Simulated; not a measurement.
Start from `C[CH](C)[AlH][OH]` and change one atom or group to get `BOC(C)C`.

PBE0-D4/def2-TZVP geometries, multiplicity 1. Each molecule was computed in one conformer, which needn't be the lowest.

```csv
property,`C[CH](C)[AlH][OH]`
LUMO energy (B3LYP/def2-TZVPP) / eV,-0.79
HOMO energy (B3LYP/def2-TZVPP) / eV,-7.01
HOMO–LUMO gap (B3LYP/def2-TZVPP) / eV,6.21
zero-point energy (PBE0-D4/def2-TZVP) / kJ/mol,297.1
HOMO energy (PBE0/def2-TZVPP) / eV,-7.18
HOMO energy (ωB97M-V/def2-TZVPP) / eV,-9.39
```

(1) Give the same properties after the change, and the shifts. (Best estimate.)

Results:

(1) The program gave:
```tsv
property	`BOC(C)C`	shift
LUMO energy (B3LYP/def2-TZVPP) / eV	-0.53	0.26
HOMO energy (B3LYP/def2-TZVPP) / eV	-8.28	-1.27
HOMO–LUMO gap (B3LYP/def2-TZVPP) / eV	7.74	1.53
zero-point energy (PBE0-D4/def2-TZVP) / kJ/mol	315.5	18.4
HOMO energy (PBE0/def2-TZVPP) / eV	-8.47	-1.29
HOMO energy (ωB97M-V/def2-TZVPP) / eV	-10.85	-1.46
```

With PBE0 the HOMO falls by 1.29 eV and the LUMO rises by 0.28 eV, so the gap widens by about 1.57 eV. PBE moves the HOMO by -1.03 eV and ωB97M-V by -1.46 eV.

B3LYP here is the variant with VWN-RPA as its local correlation; programs differ in this.

Positive LUMOs are unbound, so they and the gaps depend on the basis.

Wall-clock times of runs on species here (14 atoms): PBE0-D4/def2-TZVPP single point (2 runs), 2.9 to 3 s each; PBE0-D4/def2-TZVP vibrational analysis (2 runs), 2.8 to 3.1 min each. They ran on 4 threads of AMD EPYC 7B13 (where recorded). Some hosts were shared, so the times are rough. The program was a development build.
